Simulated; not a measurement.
All-electron atom: the einsteinium ion Es81+ in [Ar]. All-electron calculation, scalar-relativistic Kohn-Sham, PBE, spin-unpolarised, spherical densities, point nucleus. Program: a radial shooting solver on a logarithmic mesh with Libxc functionals.

Normalised radial functions P(r) = r R(r), r in bohr:

r             3d
0.001142  0.0002
0.00144   0.0004
0.001816  0.0008
0.00229   0.0015
0.002888  0.0027
0.003642  0.0050
0.004593  0.0091
0.005793  0.0166
0.007306  0.0300
0.009213  0.0539
0.01153   0.0939
0.01454   0.1640
0.01833   0.2805
0.02312   0.4669
0.02916   0.7500
0.03677   1.1516
0.04637   1.6700
0.05848   2.2540
0.07375   2.7798
0.093     3.0625
0.1173    2.9275
0.1479    2.3393
0.1851    1.5224
0.2334    0.7401
0.2943    0.2525
0.3712    0.0550
0.4681    0.0068
0.5903    0.0004
0.7444    0.0000

3d (empty): eigenvalue -10950.6 eV, 0 radial nodes, <r> = 0.116 bohr, 90 % of the charge inside 0.176 bohr.

Run time: the run behind this took 0.07 s (wall time) on one thread (processor not recorded).
